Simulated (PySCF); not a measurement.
PySCF job for GaCl4, SMILES [Ga-]([Cl])([Cl])([Cl])[Cl], charge -1, PBE/def2-SVPD. Geometry optimised at B3LYP-D3(BJ)/def2-SVPD. The isomer is the one that the SMILES or the coordinates give; other isomers of the formula were not compared.

```python
import numpy as np
from pyscf import gto, scf, dft, lo
from pyscf.data import radii
from pyscf.prop.polarizability import rks as pol

mol = gto.M(
    atom='''
    Ga    0.00000000    0.00000000    0.00000000
    Cl    1.28883874    1.28883874   -1.28883874
    Cl   -1.28883874    1.28883874    1.28883874
    Cl   -1.28883874   -1.28883874   -1.28883874
    Cl    1.28883874   -1.28883874    1.28883874
    ''',
    basis='def2-SVPD',
    charge=-1,
    spin=0,
    symmetry=True,
    max_memory=1600,
    verbose=4,
)
mf = dft.RKS(mol, xc='pbe').density_fit(auxbasis='def2-universal-jkfit')
mf.grids.level = 3
mf.conv_tol = 1e-10
mf.max_cycle = 100
mf.kernel()
mf.analyze()

# [left out here: the lines that compute and print the populations, bond orders and multipoles]
```

Program output:

```
PySCF version 2.14.0

[INPUT] verbose = 4
[INPUT] num. atoms = 5
[INPUT] num. electrons = 100
[INPUT] charge = -1
[INPUT] spin (= nelec alpha-beta = 2S) = 0
[INPUT] symmetry True subgroup None
[INPUT] Mole.unit = angstrom
[INPUT] Symbol           X                Y                Z      unit          X                Y                Z       unit  Magmom
[INPUT]  1 Ga     0.000000000000   0.000000000000   0.000000000000 AA    0.000000000000   0.000000000000   0.000000000000 Bohr   0.0
[INPUT]  2 Cl     1.288838740000   1.288838740000  -1.288838740000 AA    2.435552237330   2.435552237330  -2.435552237330 Bohr   0.0
[INPUT]  3 Cl    -1.288838740000   1.288838740000   1.288838740000 AA   -2.435552237330   2.435552237330   2.435552237330 Bohr   0.0
[INPUT]  4 Cl    -1.288838740000  -1.288838740000  -1.288838740000 AA   -2.435552237330  -2.435552237330  -2.435552237330 Bohr   0.0
[INPUT]  5 Cl     1.288838740000  -1.288838740000   1.288838740000 AA    2.435552237330  -2.435552237330   2.435552237330 Bohr   0.0

nuclear repulsion = 751.417242747014
point group symmetry = Td, use subgroup D2
symmetry origin: [0. 0. 0.]
symmetry axis x: [ 1.00000000e+00 -9.61481343e-17  2.88444403e-16]
symmetry axis y: [9.61481343e-17 1.00000000e+00 9.61481343e-17]
symmetry axis z: [-2.88444403e-16 -9.61481343e-17  1.00000000e+00]
num. orbitals of irrep A = 41
num. orbitals of irrep B1 = 35
num. orbitals of irrep B2 = 35
num. orbitals of irrep B3 = 35
number of shells = 58
number of NR pGTOs = 260
number of NR cGTOs = 146
basis = def2-SVPD
ecp = {}


[settings echo left out]
init E= -3763.63974474584
HOMO (B3) = -0.336969214651238  LUMO (A) = -0.100999275055957  gap/eV = 6.42107
cycle= 1 E= -3764.03035653139  delta_E= -0.391  |g|= 0.858  |ddm|= 3.11
HOMO (B3) = -0.0677305096156546  LUMO (A) = 0.0720123059647975  gap/eV = 3.80260
cycle= 2 E= -3763.81578233883  delta_E= 0.215  |g|= 1.41  |ddm|= 2.62
HOMO (B2) = -0.107567805474867  LUMO (A) = 0.0810340841811423  gap/eV = 5.13212
cycle= 3 E= -3764.14833898665  delta_E= -0.333  |g|= 0.147  |ddm|=  1.8
HOMO (B2) = -0.120741372069416  LUMO (A) = 0.0651443187977137  gap/eV = 5.05821
cycle= 4 E= -3764.15522617584  delta_E= -0.00689  |g|= 0.0364  |ddm|= 0.254
HOMO (B2) = -0.120473613430894  LUMO (A) = 0.0666767546015326  gap/eV = 5.09262
cycle= 5 E= -3764.15563230915  delta_E= -0.000406  |g|= 0.00383  |ddm|= 0.0534
HOMO (B2) = -0.119977648975867  LUMO (A) = 0.0669985613394957  gap/eV = 5.08788
cycle= 6 E= -3764.15563556318  delta_E= -3.25e-06  |g|= 0.000994  |ddm|= 0.00621
HOMO (B2) = -0.119986016509342  LUMO (A) = 0.0670238081964816  gap/eV = 5.08880
cycle= 7 E= -3764.15563579793  delta_E= -2.35e-07  |g|= 0.000126  |ddm|= 0.00145
HOMO (B2) = -0.119996654522201  LUMO (A) = 0.0670052768203555  gap/eV = 5.08858
cycle= 8 E= -3764.1556358031  delta_E= -5.18e-09  |g|= 5.28e-06  |ddm|= 0.000328
HOMO (B1) = -0.119997647369319  LUMO (A) = 0.0670048229912168  gap/eV = 5.08860
cycle= 9 E= -3764.1556358031  delta_E= 3.64e-12  |g|= 1.26e-07  |ddm|= 1.28e-05
HOMO (B2) = -0.119997642490174  LUMO (A) = 0.0670048267365608  gap/eV = 5.08860
Extra cycle  E= -3764.15563580307  delta_E= 2.64e-11  |g|= 1.96e-07  |ddm|= 5.12e-07
converged SCF energy = -3764.15563580307
**** SCF Summaries ****
Total Energy =                       -3764.155635803071618
Nuclear Repulsion Energy =             751.417242747014484
One-electron Energy =                -6740.737548120383508
Two-electron Energy =                 2225.164669570297519
Two-electron Coulomb Energy =         2412.374563411561667
DFT Exchange-Correlation Energy =     -187.209893841264176
HOMO-LUMO gap [eV] =                     5.088596376821842
Wave-function symmetry = A
occupancy for each irrep:      A   B1   B2   B3
                              14   12   12   12
**** MO energy ****
MO #1 (A #1), energy= -370.798311096678 occ= 2
MO #2 (A #2), energy= -100.487225933156 occ= 2
MO #3 (B1 #1), energy= -100.487174936919 occ= 2
MO #4 (B2 #1), energy= -100.487174936919 occ= 2
MO #5 (B3 #1), energy= -100.48717493692 occ= 2
MO #6 (A #3), energy= -45.2120176332327 occ= 2
MO #7 (B1 #2), energy= -40.0676203801485 occ= 2
MO #8 (B2 #2), energy= -40.0676203801486 occ= 2
MO #9 (B3 #2), energy= -40.0676203801484 occ= 2
MO #10 (A #4), energy= -9.01904267771259 occ= 2
MO #11 (B1 #3), energy= -9.01900502813181 occ= 2
MO #12 (B2 #3), energy= -9.0190050281318 occ= 2
MO #13 (B3 #3), energy= -9.01900502813181 occ= 2
MO #14 (A #5), energy= -6.84706331385092 occ= 2
MO #15 (B1 #4), energy= -6.84704492108315 occ= 2
MO #16 (B2 #4), energy= -6.84704492108315 occ= 2
MO #17 (B3 #4), energy= -6.84704492108314 occ= 2
MO #18 (B1 #5), energy= -6.84070789474795 occ= 2
MO #19 (B2 #5), energy= -6.84070789474795 occ= 2
MO #20 (B3 #5), energy= -6.84070789474794 occ= 2
MO #21 (A #6), energy= -6.84070478863415 occ= 2
MO #22 (A #7), energy= -6.84070478863411 occ= 2
MO #23 (B1 #6), energy= -6.84067845138603 occ= 2
MO #24 (B2 #6), energy= -6.84067845138603 occ= 2
[...]
MO #119 (B2 #29), energy= 1.10313781832396 occ= 0
MO #120 (B3 #29), energy= 1.10313781832394 occ= 0
MO #121 (B1 #30), energy= 1.10928097610097 occ= 0
MO #122 (B2 #30), energy= 1.10928097610093 occ= 0
MO #123 (B3 #30), energy= 1.10928097610092 occ= 0
MO #124 (A #34), energy= 1.11853767967899 occ= 0
MO #125 (A #35), energy= 1.12477122638587 occ= 0
MO #126 (A #36), energy= 1.12477122638591 occ= 0
MO #127 (B1 #31), energy= 1.1869438525053 occ= 0
MO #128 (B2 #31), energy= 1.1869438525053 occ= 0
MO #129 (B3 #31), energy= 1.18694385250531 occ= 0
MO #130 (B1 #32), energy= 1.23711957209573 occ= 0
MO #131 (B2 #32), energy= 1.23711957209571 occ= 0
MO #132 (B3 #32), energy= 1.2371195720958 occ= 0
MO #133 (B1 #33), energy= 1.27643170968213 occ= 0
MO #134 (B2 #33), energy= 1.27643170968215 occ= 0
MO #135 (B3 #33), energy= 1.27643170968208 occ= 0
MO #136 (A #37), energy= 1.32488378305097 occ= 0
MO #137 (A #38), energy= 1.32488378305099 occ= 0
MO #138 (B1 #34), energy= 1.55136584315613 occ= 0
MO #139 (B2 #34), energy= 1.55136584315606 occ= 0
MO #140 (B3 #34), energy= 1.55136584315657 occ= 0
MO #141 (A #39), energy= 1.55379776634999 occ= 0
MO #142 (B1 #35), energy= 2.29480576736945 occ= 0
MO #143 (B2 #35), energy= 2.29480576736939 occ= 0
MO #144 (B3 #35), energy= 2.29480576736947 occ= 0
MO #145 (A #40), energy= 2.32833160311819 occ= 0
MO #146 (A #41), energy= 2.3283316031182 occ= 0
 ** Mulliken pop on meta-lowdin orthogonal AOs  **
 ** Mulliken pop  **
pop of  0 Ga 1s           1.99999
pop of  0 Ga 2s           1.99992
pop of  0 Ga 3s           1.99714
pop of  0 Ga 4s           0.89161
pop of  0 Ga 5s           0.01600
pop of  0 Ga 6s           0.00006
pop of  0 Ga 2px          1.99999
pop of  0 Ga 2py          1.99999
pop of  0 Ga 2pz          1.99999
pop of  0 Ga 3px          1.99991
pop of  0 Ga 3py          1.99991
pop of  0 Ga 3pz          1.99991
pop of  0 Ga 4px          0.49578
pop of  0 Ga 4py          0.49578
pop of  0 Ga 4pz          0.49578
pop of  0 Ga 5px          0.01179
pop of  0 Ga 5py          0.01179
pop of  0 Ga 5pz          0.01179
pop of  0 Ga 3dxy         1.99827
pop of  0 Ga 3dyz         1.99827
pop of  0 Ga 3dz^2        1.99866
pop of  0 Ga 3dxz         1.99827
pop of  0 Ga 3dx2-y2      1.99866
pop of  0 Ga 4dxy         0.00290
pop of  0 Ga 4dyz         0.00290
pop of  0 Ga 4dz^2        0.00342
pop of  0 Ga 4dxz         0.00290
pop of  0 Ga 4dx2-y2      0.00342
pop of  0 Ga 5dxy         0.00111
pop of  0 Ga 5dyz         0.00111
pop of  0 Ga 5dz^2        0.00295
pop of  0 Ga 5dxz         0.00111
pop of  0 Ga 5dx2-y2      0.00295
pop of  0 Ga 6dxy         0.00056
pop of  0 Ga 6dyz         0.00056
pop of  0 Ga 6dz^2        0.00033
pop of  0 Ga 6dxz         0.00056
pop of  0 Ga 6dx2-y2      0.00033
pop of  1 Cl 1s           2.00000
pop of  1 Cl 2s           1.99977
pop of  1 Cl 3s           1.87082
pop of  1 Cl 4s           0.00229
pop of  1 Cl 5s           0.00104
pop of  1 Cl 2px          1.99990
pop of  1 Cl 2py          1.99990
pop of  1 Cl 2pz          1.99990
pop of  1 Cl 3px          1.83282
pop of  1 Cl 3py          1.83282
pop of  1 Cl 3pz          1.83282
pop of  1 Cl 4px          0.00204
pop of  1 Cl 4py          0.00204
pop of  1 Cl 4pz          0.00204
pop of  1 Cl 5px          0.00031
pop of  1 Cl 5py          0.00031
pop of  1 Cl 5pz          0.00031
pop of  1 Cl 3dxy         0.00206
pop of  1 Cl 3dyz         0.00206
pop of  1 Cl 3dz^2        0.00082
pop of  1 Cl 3dxz         0.00206
pop of  1 Cl 3dx2-y2      0.00082
pop of  1 Cl 4dxy         0.00042
pop of  1 Cl 4dyz         0.00042
pop of  1 Cl 4dz^2        0.00009
pop of  1 Cl 4dxz         0.00042
pop of  1 Cl 4dx2-y2      0.00009
pop of  2 Cl 1s           2.00000
pop of  2 Cl 2s           1.99977
pop of  2 Cl 3s           1.87082
pop of  2 Cl 4s           0.00229
pop of  2 Cl 5s           0.00104
pop of  2 Cl 2px          1.99990
pop of  2 Cl 2py          1.99990
pop of  2 Cl 2pz          1.99990
pop of  2 Cl 3px          1.83282
pop of  2 Cl 3py          1.83282
pop of  2 Cl 3pz          1.83282
pop of  2 Cl 4px          0.00204
pop of  2 Cl 4py          0.00204
pop of  2 Cl 4pz          0.00204
pop of  2 Cl 5px          0.00031
pop of  2 Cl 5py          0.00031
pop of  2 Cl 5pz          0.00031
pop of  2 Cl 3dxy         0.00206
pop of  2 Cl 3dyz         0.00206
pop of  2 Cl 3dz^2        0.00082
pop of  2 Cl 3dxz         0.00206
pop of  2 Cl 3dx2-y2      0.00082
pop of  2 Cl 4dxy         0.00042
pop of  2 Cl 4dyz         0.00042
pop of  2 Cl 4dz^2        0.00009
pop of  2 Cl 4dxz         0.00042
pop of  2 Cl 4dx2-y2      0.00009
pop of  3 Cl 1s           2.00000
pop of  3 Cl 2s           1.99977
pop of  3 Cl 3s           1.87082
pop of  3 Cl 4s           0.00229
pop of  3 Cl 5s           0.00104
pop of  3 Cl 2px          1.99990
pop of  3 Cl 2py          1.99990
pop of  3 Cl 2pz          1.99990
pop of  3 Cl 3px          1.83282
pop of  3 Cl 3py          1.83282
pop of  3 Cl 3pz          1.83282
pop of  3 Cl 4px          0.00204
pop of  3 Cl 4py          0.00204
pop of  3 Cl 4pz          0.00204
pop of  3 Cl 5px          0.00031
pop of  3 Cl 5py          0.00031
pop of  3 Cl 5pz          0.00031
pop of  3 Cl 3dxy         0.00206
pop of  3 Cl 3dyz         0.00206
pop of  3 Cl 3dz^2        0.00082
pop of  3 Cl 3dxz         0.00206
pop of  3 Cl 3dx2-y2      0.00082
pop of  3 Cl 4dxy         0.00042
pop of  3 Cl 4dyz         0.00042
pop of  3 Cl 4dz^2        0.00009
pop of  3 Cl 4dxz         0.00042
pop of  3 Cl 4dx2-y2      0.00009
pop of  4 Cl 1s           2.00000
pop of  4 Cl 2s           1.99977
pop of  4 Cl 3s           1.87082
pop of  4 Cl 4s           0.00229
pop of  4 Cl 5s           0.00104
pop of  4 Cl 2px          1.99990
pop of  4 Cl 2py          1.99990
pop of  4 Cl 2pz          1.99990
pop of  4 Cl 3px          1.83282
pop of  4 Cl 3py          1.83282
pop of  4 Cl 3pz          1.83282
pop of  4 Cl 4px          0.00204
pop of  4 Cl 4py          0.00204
pop of  4 Cl 4pz          0.00204
pop of  4 Cl 5px          0.00031
pop of  4 Cl 5py          0.00031
pop of  4 Cl 5pz          0.00031
pop of  4 Cl 3dxy         0.00206
pop of  4 Cl 3dyz         0.00206
pop of  4 Cl 3dz^2        0.00082
pop of  4 Cl 3dxz         0.00206
pop of  4 Cl 3dx2-y2      0.00082
pop of  4 Cl 4dxy         0.00042
pop of  4 Cl 4dyz         0.00042
pop of  4 Cl 4dz^2        0.00009
pop of  4 Cl 4dxz         0.00042
pop of  4 Cl 4dx2-y2      0.00009
 [note: PySCF takes these on meta-Lowdin orbitals]
 ** Mulliken atomic charges  **
charge of    0Ga =      0.55365
charge of    1Cl =     -0.38841
charge of    2Cl =     -0.38841
charge of    3Cl =     -0.38841
charge of    4Cl =     -0.38841

WARN: System has nonzero charge -1; the dipole moment is origin-dependent.
Location of origin: [0. 0. 0.]

Dipole moment(X, Y, Z, Debye):  0.00000, -0.00000, -0.00000
Mulliken charges [ 1.7261 -0.6815 -0.6815 -0.6815 -0.6815] spin [0. 0. 0. 0. 0.]
lowdin charges [-0.3795 -0.1551 -0.1551 -0.1551 -0.1551] spin [0. 0. 0. 0. 0.]
meta_lowdin charges [ 0.5537 -0.3884 -0.3884 -0.3884 -0.3884] spin [0. 0. 0. 0. 0.]
IAO charges [ 0.591  -0.3978 -0.3978 -0.3978 -0.3978] spin [0. 0. 0. 0. 0.]
bond order Ga1-Cl2: Mayer 0.536, Wiberg (Lowdin) 1.454
bond order Ga1-Cl3: Mayer 0.536, Wiberg (Lowdin) 1.454
bond order Cl2-Cl3: Mayer 0.076, Wiberg (Lowdin) 0.191
bond order Ga1-Cl4: Mayer 0.536, Wiberg (Lowdin) 1.454
bond order Cl2-Cl4: Mayer 0.076, Wiberg (Lowdin) 0.191
bond order Cl3-Cl4: Mayer 0.076, Wiberg (Lowdin) 0.191
bond order Ga1-Cl5: Mayer 0.536, Wiberg (Lowdin) 1.454
bond order Cl2-Cl5: Mayer 0.076, Wiberg (Lowdin) 0.191
bond order Cl3-Cl5: Mayer 0.076, Wiberg (Lowdin) 0.191
bond order Cl4-Cl5: Mayer 0.076, Wiberg (Lowdin) 0.191
dipole / D [0. 0. 0.] traceless quadrupole (Buckingham) / D A [[-0. -0.  0.]
 [-0.  0.  0.]
 [ 0.  0.  0.]]
ESP charges [ 0.5091 -0.3773 -0.3773 -0.3773 -0.3773]
Isotropic polarizability 100.918286343
Polarizability anisotropy 5.01359276594e-12
```

Self-consistency was reached.

Cost: about 27 core-seconds (a rough figure).
